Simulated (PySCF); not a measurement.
Two species compared at the same levels of theory.

First species: Cu(acnac)(C2Me2), C9H14CuNO (singlet state).
SMILES: `CC1=CC(C)=[NH]->[Cu]2([O]1)<-[C](C)#[C]->2C`

Second species: C4H8F3PSi.
SMILES: `C[SiH2]P(C)C(F)=C(F)F`

Levels: CAM-B3LYP/def2-SVPD for HOMO energy, LUMO energy, HOMO–LUMO gap and static isotropic polarisability; TDDFT CAM-B3LYP/def2-SVPD for lowest singlet excitation; TDA CAM-B3LYP/def2-SVPD for lowest triplet excitation (Tamm–Dancoff). Geometries: PBE0-D3(BJ)/def2-SVP. Each structure is a single optimised conformer of the isolated species, non-relativistic unless stated. Electronic properties by PySCF.

Dipoles, sizes and rotational constants follow the conformer. The torsions of the flexible species, by atom-mapped SMILES:
- `[CH3:1][SiH2:2][P:3]([CH3:4])[C:5]([F:6])=[C:7]([F:8])[F:9]`: C1–Si2–P3–C4 -154°, Si2–P3–C5–F6 -48°

```
                                property  column X  column Y
                             HOMO energy  -6.80 eV  -8.37 eV
                             LUMO energy   0.79 eV   0.54 eV
                           HOMO–LUMO gap   7.59 eV   8.91 eV
               lowest singlet excitation   4.63 eV   5.64 eV
lowest triplet excitation (Tamm–Dancoff)   3.16 eV   4.18 eV
         static isotropic polarisability  145.4 au  106.6 au
```

Task: Which column belongs to which species?

Result: Column X is the first species and column Y the second. The first has 26 atoms and 112 electrons, the second 17 and 88.

Task: How does each property change from the first species to the second?

Result: HOMO energy -1.57 eV; LUMO energy -0.25 eV; HOMO–LUMO gap +1.32 eV; lowest singlet excitation +1.01 eV; lowest triplet excitation (Tamm–Dancoff) +1.02 eV; static isotropic polarisability -38.8 au.

On the first: S1 lies 2.96 eV below the HOMO–LUMO gap; its leading configuration is HOMO→LUMO, weight 0.94. The polarisability is 21.54 Å³ as a volume (1 au = 0.148185 Å³), or 1.30 au for each of the 112 electrons.

On the second: The 10 singlets span 5.64 to 7.62 eV, and their oscillator strengths add up to 0.78. The principal polarisabilities are 88.2, 108.5 and 123.1 au; their mean is the isotropic value.

Timing: of two timed runs behind this (TDDFT CAM-B3LYP/def2-SVPD; inputs of 17 to 26 atoms), the shorter took 3.4 min of wall time and the longer 3.6 min, on 1 to 2 threads of AMD EPYC 7R43 or Intel Xeon 6975P-C. The hosts were shared, so the times are rough.
